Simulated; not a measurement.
Ionisation ladder of nobelium, from No22+ to No43+. Each ion is in the ground configuration listed by NIST, and IE = E(next ion) - E(this ion). Calculated with a radial shooting solver on a logarithmic mesh with Libxc functionals: non-relativistic Kohn-Sham, TPSS, spin-polarised, spherical densities, point nucleus; open shells are filled with parallel spins first (spin-orbit coupling, left out, can overturn this in heavy ions); meta-GGA in the generalised Kohn-Sham scheme; relativity is left out, which matters for an element this heavy.

\begin{tabular}{lrrrrrrr}
species & configuration & IE, Delta-SCF (eV) & -e(HOMO) (eV) & HOMO & IE, NIST (eV) & kind & error (eV) \\ \hline
No22+ & [Hg] & 445.36 & 435.67 & 6s & 496 & theory & -50.6 \\
No23+ & [Xe] 4f14 5d10 6s1 & 467.17 & 457.35 & 6s up & 520 & theory & -52.8 \\
No24+ & [Xe] 4f14 5d10 & 712.28 & 695.63 & 5d & 701 & theory & +11.3 \\
No25+ & [Xe] 4f14 5d9 & 745.75 & 728.97 & 5d down & 734 & theory & +11.8 \\
No26+ & [Xe] 4f14 5d8 & 779.47 & 762.58 & 5d down & 768 & theory & +11.5 \\
No27+ & [Xe] 4f14 5d7 & 813.40 & 796.41 & 5d down & 805 & theory & +8.4 \\
No28+ & [Xe] 4f14 5d6 & 847.50 & 830.42 & 5d down & 840 & theory & +7.5 \\
No29+ & [Xe] 4f14 5d5 & 891.60 & 873.96 & 5d up & 875 & theory & +16.6 \\
No30+ & [Xe] 4f14 5d4 & 927.05 & 909.29 & 5d up & 934 & theory & -7.0 \\
No31+ & [Xe] 4f14 5d3 & 962.71 & 944.85 & 5d up & 969 & theory & -6.3 \\
No32+ & [Xe] 4f14 5d2 & 998.56 & 980.61 & 5d up & 1010 & theory & -11.4 \\
No33+ & [Xe] 4f14 5d1 & 1034.5 & 1016.5 & 5d up & 1045 & theory & -10.5 \\
No34+ & [Xe] 4f14 & 1197.8 & 1179.4 & 5p & 1220 & theory & -22.2 \\
No35+ & [Kr] 4d10 4f14 5s2 5p5 & 1234.6 & 1216.3 & 5p down & 1260 & theory & -25.4 \\
No36+ & [Kr] 4d10 4f14 5s2 5p4 & 1270.8 & 1252.8 & 5p down & 1300 & theory & -29.2 \\
No37+ & [Kr] 4d10 4f14 5s2 5p3 & 1318.2 & 1299.4 & 5p up & 1350 & theory & -31.8 \\
No38+ & [Kr] 4d10 4f14 5s2 5p2 & 1355.8 & 1337.1 & 5p up & 1500 & theory & -144.2 \\
No39+ & [Kr] 4d10 4f14 5s2 5p1 & 1392.8 & 1374.5 & 5p up & 1550 & theory & -157.2 \\
No40+ & [Kr] 4d10 4f14 5s2 & 1500.9 & 1482.2 & 5s & 1680 & theory & -179.1 \\
No41+ & [Kr] 4d10 4f14 5s1 & 1542.9 & 1524.0 & 5s up & 1730 & theory & -187.1 \\
No42+ & [Kr] 4d10 4f14 & 2118.7 & 2080.3 & 4f & 1920 & theory & +198.7 \\
No43+ & [Kr] 4d10 4f13 & 2196.1 & 2157.2 & 4f down & 2010 & theory & +186.1 \\
\end{tabular}

Reference values: NIST Atomic Spectra Database (exp. = measured, semi-emp. = semi-empirical, theory = theoretical value adopted there). The ionisation energy per charge of the ion left behind rises most, in proportion, at No24+ ([Xe] 4f14 5d10), from 19.465 to 28.491 eV. Relativity is left out here, which matters for elements this heavy. Open shells are spherical and high-spin; term and fine-structure splittings are not resolved.

Run times: 23 timed runs behind this took 0.22 to 0.31 s of wall time each (median 0.26 s), on one thread (processor not recorded).
